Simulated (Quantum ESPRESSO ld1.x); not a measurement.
Fr LXI, 27 electrons, occupied as [Ar] 3d9 (the NIST ground configuration). All-electron calculation, Dirac Kohn-Sham, revPBE, spin-unpolarised, spherical densities, point nucleus; open shells fill j = l - 1/2 first. Program: ld1.x of Quantum ESPRESSO 7.5.

Unscreened Slater integrals over Kohn-Sham orbitals (hartree). Large and small components are both included.

integral,value
"F0(3d5/2,3d5/2)",6.2700
"F2(3d5/2,3d5/2)",3.2335
"F4(3d5/2,3d5/2)",2.0898
"F0(3d5/2,3d3/2)",6.3719
"F2(3d5/2,3d3/2)",3.2638
"G2(3d5/2,3d3/2)",3.1759
"G4(3d5/2,3d3/2)",2.0511
"F0(3d5/2,3p3/2)",5.8115
"F2(3d5/2,3p3/2)",2.7736
"G1(3d5/2,3p3/2)",2.9108
"G3(3d5/2,3p3/2)",1.9562
"F0(3d5/2,3p1/2)",6.1500
"G3(3d5/2,3p1/2)",2.2051
"F0(3d5/2,3s1/2)",5.9423
"G2(3d5/2,3s1/2)",2.4458
"F0(3d3/2,3d3/2)",6.4813
"F2(3d3/2,3d3/2)",3.3027
"F0(3d3/2,3p3/2)",5.8912
"F2(3d3/2,3p3/2)",2.7600
"G1(3d3/2,3p3/2)",2.8326
"G3(3d3/2,3p3/2)",1.9027
"F0(3d3/2,3p1/2)",6.2469
"G1(3d3/2,3p1/2)",3.4091
"F0(3d3/2,3s1/2)",6.0261
"G2(3d3/2,3s1/2)",2.4023
"F0(3p3/2,3p3/2)",5.5484
"F2(3p3/2,3p3/2)",2.7538
"F0(3p3/2,3p1/2)",5.8205
"G2(3p3/2,3p1/2)",2.7388
"F0(3p3/2,3s1/2)",5.6479
"G1(3p3/2,3s1/2)",3.6490
"F0(3p1/2,3p1/2)",6.1578
"F0(3p1/2,3s1/2)",5.9392
"G1(3p1/2,3s1/2)",3.6670
"F0(3s1/2,3s1/2)",5.7662

Timing: the calculation behind this took 1.4 s (wall time) on one thread (processor not recorded).
